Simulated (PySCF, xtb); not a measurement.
CH6ClNSi3, SMILES Cl[Si@H]1C=N[SiH2][SiH2]1.

Harmonic wavenumbers (cm⁻¹) from GFN2-xTB (xtb 6.7.1) at its own minimum, in rising order: 42, 109, 132, 240, 293, 341, 380, 415, 422, 460, 487, 507, 529, 569, 589, 623, 655, 682, 747, 780, 790, 817, 1275, 1694, 2186, 2194, 2204, 2237, 2247, 2898.

Q: What does PBE-D3(BJ)/def2-SVP run with PySCF 2.14.0 give at its own minimum? (The exact figures need the calculation; the answer reports its results.)

A: 28, 119, 132, 257, 297, 346, 385, 398, 436, 461, 535, 562, 582, 601, 654, 695, 725, 743, 780, 857, 858, 886, 1271, 1630, 2143, 2160, 2168, 2175, 2182, 2913. Paired by order, the mean absolute difference is 37 cm⁻¹ and the zero-point energies are 39.4 and 40.0 kcal/mol.
